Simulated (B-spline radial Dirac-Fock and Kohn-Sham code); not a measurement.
## The Fm atom: differential elastic cross section for electrons at 18.7 keV

The computed values come from a radial atomic solver: relativistic (Dirac) partial waves in the static field of the Dirac-Fock atom with Furness-McCarthy exchange, without polarisation or absorption potentials.

Input file task.json (cfg lists n, l and occupation; rrms is the nuclear radius in fm):

```json
{"items": [{
  "Z": 100,
  "q": 0,
  "cfg": [[1, 0, 2], [2, 0, 2], [2, 1, 6], [3, 0, 2], [3, 1, 6], [3, 2, 10], [4, 0, 2], [4, 1, 6], [4, 2, 10], [4, 3, 14], [5, 0, 2], [5, 1, 6], [5, 2, 10], [5, 3, 12], [6, 0, 2], [6, 1, 6], [7, 0, 2]],
  "A": 257,
  "rrms": 5.8852,
  "do": "elastic",
  "energies": [[18700.0, 0]],
  "theta": [5, 10, 15, 20, 25, 30, 35, 40, 45, 50, 55, 60, 65, 70, 75, 80, 85, 90, 95, 100, 105, 110, 115, 120, 125, 130, 135, 140, 145, 150, 155, 160, 165, 170, 175]
}]}
```

Command: `python xray2_run.py task.json out`

```
θ (°)  dσ/dΩ (Å²/sr)  Sherman function
    5           4.91             0.000
   10          0.625             0.001
   15          0.189             0.006
   20         0.0781             0.009
   25         0.0405             0.002
   30         0.0242            -0.014
   35         0.0158            -0.035
   40         0.0109            -0.051
   45        0.00789            -0.052
   50        0.00588            -0.032
   55        0.00448             0.010
   60        0.00346             0.069
   65        0.00271             0.139
   70        0.00214             0.209
   75        0.00171             0.265
   80        0.00138             0.294
   85        0.00114             0.279
   90       0.000969             0.211
   95       0.000857             0.091
  100       0.000797            -0.064
  105       0.000781            -0.222
  110       0.000803            -0.350
  115       0.000856            -0.434
  120       0.000933            -0.472
  125        0.00103            -0.474
  130        0.00114            -0.451
  135        0.00125            -0.414
  140        0.00137            -0.370
  145        0.00148            -0.321
  150        0.00159            -0.272
  155        0.00169            -0.224
  160        0.00177            -0.177
  165        0.00183            -0.131
  170        0.00188            -0.087
  175        0.00191            -0.043
```

The total elastic cross section is 0.782 Å², the first transport cross section 0.0252 Å² and the second, weighted with (3/2) sin²θ, 0.0418 Å². The mean deflection is ⟨1 − cos θ⟩ = 0.0323, and 0.89 % of the collisions scatter beyond 90°.

On this grid of angles the cross section has a minimum near 105°.
